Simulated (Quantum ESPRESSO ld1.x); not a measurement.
Species: U35+. Configuration: [Kr] 4d10 4f11. All-electron calculation, scalar-relativistic Kohn-Sham, LDA (Slater exchange, Perdew-Zunger correlation), spin-polarised, spherical densities, point nucleus; open shells are filled with parallel spins first. Program: ld1.x of Quantum ESPRESSO 7.5.

X-ray form factor f0, the Fourier transform of the density (f0(0) = 57):

sin(theta)/lambda (1/angstrom)  f0 (electrons)
0.05                                    56.924
0.1                                     56.696
0.15                                    56.318
0.2                                     55.796
0.25                                    55.136
0.3                                     54.344
0.4                                     52.404
0.5                                     50.059
0.6                                     47.406
0.8                                     41.580
1                                       35.683
1.25                                    29.080
1.5                                     23.858
2                                       17.473

The calculation behind this needed 0.74 s on one thread (processor not recorded).
